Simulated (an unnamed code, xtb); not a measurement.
One start, two levels: ZrI4 (intended: SMILES [I][Zr]([I])([I])[I]), all coordinates scaled by 0.88.

```xyz
5

Zr     0.0044     0.0069    -0.0046
I      0.0031     0.4070    -2.4282
I      0.3379     2.1233     1.2025
I     -2.1504    -0.9725     0.6590
I      1.8050    -1.5645     0.5713
```
Charge 0, spin multiplicity 1.

With GFN2-xTB as run in xtb the first stationary point (minimum) lies 121.0 kcal/mol below the start; the intended bonds are there; point group Td.

Q: What does PBE0/def2-TZVP with def2 ECPs, restricted in the unnamed code give from the same start?

A: The same connectivity: the first stationary point (minimum) lies 36.1 kcal/mol below the start; the intended bonds are there; point group Td.
Bonds (Å): Zr1–I2 2.678, Zr1–I3 2.678, Zr1–I4 2.678, Zr1–I5 2.678; angles (°): I2–Zr1–I3 109.5, I2–Zr1–I4 109.5, I2–Zr1–I5 109.5, I3–Zr1–I4 109.5, I3–Zr1–I5 109.5, I4–Zr1–I5 109.5.  Bonds are judged by distance (1.2 times the sum of covalent radii, 1.32 for bridging hydrogen, 1.5 where pieces are held stiffly; atoms across a flat four-ring of two O, N, S or halogen bridges, and doubly bridged s-block atoms, are not joined).
